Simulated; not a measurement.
Methyldiphenylsulfonium chloride, `C[S+](c1ccccc1)c1ccccc1.[Cl-]`. The state is a singlet with charge 0. Geometry r2SCAN-D4/def2-SVP.

Cartesian coordinates in Å:
```
C 1.153 -1.522 -1.780
S -0.299 -0.444 -1.567
C -0.774 -1.201 0.082
C 0.015 -1.123 1.235
C -0.417 -1.756 2.403
C -1.630 -2.458 2.416
C -2.414 -2.525 1.263
C -1.987 -1.892 0.089
C 0.309 1.113 -0.887
C -0.569 1.828 -0.069
C -0.154 3.054 0.460
C 1.126 3.539 0.184
C 1.990 2.809 -0.641
C 1.581 1.596 -1.199
H 1.875 -1.323 -0.977
H 1.535 -1.287 -2.782
H 0.770 -2.549 -1.704
H 0.953 -0.560 1.230
H 0.193 -1.700 3.309
H -1.964 -2.949 3.334
H -3.363 -3.068 1.274
H -2.597 -1.935 -0.820
H -1.563 1.435 0.162
H -0.839 3.626 1.092
H 1.450 4.496 0.603
H 2.985 3.197 -0.875
H 2.207 1.064 -1.918
Cl 0.426 0.538 -3.918
```

The restricted singlet is unstable towards broken spin symmetry in Hartree–Fock (as tested in another run); at HF/STO-3G this wasn't settled.

Q: Estimate the orbital energies around the gap (eV) with HF/STO-3G, PBE-D4/def2-SVP, PBE-D4/def2-TZVP, PBE0-D4/def2-SVP, PBE0-D4/def2-TZVP.

A: 
```
orbital  HF/STO-3G  PBE-D4/def2-SVP  PBE-D4/def2-TZVP  PBE0-D4/def2-SVP  PBE0-D4/def2-TZVP
 HOMO−9     -12.68            -8.84             -8.89            -10.38             -10.38
 HOMO−8     -12.23            -8.61             -8.66            -10.16             -10.15
 HOMO−7     -11.79            -8.37             -8.41             -9.83              -9.82
 HOMO−6      -9.02            -7.09             -7.16             -8.21              -8.22
 HOMO−5      -8.84            -6.99             -7.07             -8.08              -8.10
 HOMO−4      -8.46            -6.72             -6.81             -7.80              -7.84
 HOMO−3      -8.37            -6.52             -6.60             -7.58              -7.60
 HOMO−2      -4.21            -4.77             -5.17             -5.84              -6.26
 HOMO−1      -4.15            -4.41             -4.92             -5.64              -6.12
   HOMO      -3.86            -4.33             -4.85             -5.55              -6.04
   LUMO       5.74            -2.06             -2.24             -1.25              -1.40
 LUMO+1       5.87            -1.87             -2.03             -1.04              -1.18
 LUMO+2       6.01            -1.76             -1.92             -0.94              -1.07
 LUMO+3       6.47            -1.40             -1.56             -0.52              -0.65
 LUMO+4       8.02            -0.64             -0.94              0.30               0.01
 LUMO+5       9.49            -0.24             -0.60              0.76               0.38
```

Timing: 5 timed runs behind this (inputs of 28 atoms) took 1.1 to 43 s of wall time each (median 12 s), on 4 threads of Arm Neoverse V2. For example: PBE-D4/def2-SVP single point, 5.5 s; PBE0-D4/def2-SVP single point, 12 s; PBE-D4/def2-TZVP single point, 16 s; PBE0-D4/def2-TZVP single point, 43 s. Launch command: `dft run in.yaml --threads 4 --pin off --events-out ev --progress --plain --max-ram 6963MiB`. Each time covers all that its run computed. The hosts were shared with other jobs. The program was a development build.
